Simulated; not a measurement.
Reactions of C₄H₁₀AlFO (`CC(C)[O][Al]([CH3])[F]`).

Calculated with an electronic-structure code (gas phase, PBE0-D4/def2-TZVP geometries, no zero-point term in ΔE). CBS: MP2 limit from def2 TZ/QZ plus the TZ coupled-cluster correction, frozen cores. This one scheme is used for every species, atoms too. No spin–orbit coupling; open shells (•) take unrestricted orbitals. Spin–orbit coupling would lower the free atoms: a little for Al, C, F, O. def2 core potentials past Kr. For Sn outer-core shells are correlated without core-valence functions, so the limit isn't a true one: a few kJ/mol of doubt a bond, and 10 to 20 or more in all where bonds break to atoms. Each species was taken in one conformer, which may not be the lowest.

(1) Order these by ΔE at CCSD(T)/CBS, lowest first. (Best estimate.)
A. `CC(C)[O][Al]([CH3])[F]` + HCl → `CC(C)[O][Al]([F])[Cl]` + CH₄
B. `CC(C)[O][Al]([CH3])[F]` + `NCCN` → `CNCCN` + `CC(C)[O][AlH][F]`
C. `CC(C)[O][Al]([CH3])[F]` + `C[BH][AlH][F]` → `C[BH][Al]([CH3])[F]` + `CC(C)[O][AlH][F]`
D. `CC(C)[O][Al]([CH3])[F]` + `CB[SiH2]S` → `CB[SiH2]SC` + `CC(C)[O][AlH][F]`
E. `CC(C)[O][Al]([CH3])[F]` + `[SiH3]C[SiH2]Cl` → `[CH3][Al]([F])[CH2][SiH3]` + `CC(C)O[SiH2]Cl`
F. `CC(C)[O][Al]([CH3])[F]` → `CC(C)[O][AlH][F]` + `[CH2]` (triplet)
G. `CC(C)[O][Al]([CH3])[F]` → Al• + 4 C• + F• + 10 H• + O•
H. `CC(C)[O][Al]([CH3])[F]` + `[OH][Sn][F]` → `CC(C)[O][Sn][F]` + `[CH3][Al]([OH])[F]`

Largest T1 diagnostic: 0.018, for Al•.

Answers

(1) A (-1.62 eV), H (-0.16 eV), C (+0.01 eV), E (+0.30 eV), D (+0.62 eV), B (+0.75 eV), F (+5.01 eV), G (+70.37 eV).

Wall times of runs on species here (2 to 17 atoms): PBE0-D4/def2-TZVP relaxation (18 runs), 0.65 s to 5.7 min each on 2 to 4 threads, plus one NVIDIA H100 GPU for 5 of the runs; PBE0-D4/def2-TZVP vibrational analysis (13 runs), 1.5 s to 4.3 min each on 2 to 4 threads, plus one NVIDIA H100 GPU for one of the runs. They ran on various AMD EPYC and Arm Neoverse processors (where recorded). Some hosts and some GPUs were shared with other jobs. The program was a development build.
